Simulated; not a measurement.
The numbers below are computed, except where a source is named.
Si, configuration [Ne] 3s2 3p2 (the NIST ground configuration). Level of theory: non-relativistic Kohn-Sham, LDA (Slater exchange, Perdew-Wang correlation), spin-unpolarised, spherical densities, point nucleus (a radial shooting solver on a logarithmic mesh with Libxc functionals).

Normalised radial functions P(r) = r R(r), r in bohr:

r	2s
0.00458	0.1152
0.005206	0.1298
0.005916	0.1460
0.006724	0.1641
0.007582	0.1827
0.008617	0.2046
0.009793	0.2287
0.01104	0.2532
0.01255	0.2816
0.01426	0.3122
0.01621	0.3448
0.01828	0.3772
0.02077	0.4131
0.02361	0.4500
0.02662	0.4848
0.03026	0.5212
0.03439	0.5556
0.03908	0.5862
0.04407	0.6099
0.05008	0.6274
0.05692	0.6342
0.06418	0.6282
0.07295	0.6054
0.08291	0.5625
0.09423	0.4964
0.1062	0.4109
0.1207	0.2930
0.1372	0.1474
0.1547	-0.0130
0.1759	-0.2059
0.1999	-0.4148
0.2272	-0.6305
0.2561	-0.8284
0.2911	-1.0222
0.3309	-1.1842
0.3731	-1.2957
0.424	-1.3617
0.4819	-1.3675
0.5477	-1.3131
0.6175	-1.2126
0.7018	-1.0638
0.7977	-0.8874
0.8994	-0.7129
1.022	-0.5333
1.162	-0.3743
1.32	-0.2451
1.489	-0.1536
1.692	-0.0859
1.923	-0.0437
2.168	-0.0210
2.464	-0.0086
2.801	-0.0031
3.183	-0.0009
3.589	-0.0003
4.079	-0.0001
4.636	0.0000
5.228	0.0000
5.941	0.0000
6.753	0.0000
7.675	0.0000
8.653	0.0000
9.835	0.0000

2s: eigenvalue -138.09 eV, 1 radial node at r = 0.153 bohr, <r> = 0.573 bohr, 90 % of the charge inside 0.903 bohr.

Run time: the run behind this needed 2.7 s of wall time on one thread (processor not recorded).
